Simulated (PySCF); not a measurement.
Method: PySCF with PBE0-D3(BJ)/def2-TZVPD. All species are isolated molecules in the gas phase. 

Reference species (SMILES): `[BH2-]` (charge -1, multiplicity 3).

- highest occupied spin orbital: 1.92 eV

After one change: the highest occupied spin orbital decreases by 0.74 eV. In both anions this level lies above zero: the electron is unbound at this level of theory and is held by the finite basis, so the values are specific to this basis set.

Question: Name the change that produced these shifts. The new species, also of charge -1 and multiplicity 3, is one of these.
(A) `[BH-][SiH3]`
(B) `[BH-]N`
(C) `[BH-]C=C`
(D) `[BH-]B`

Answer: C, `[BH-]C=C`
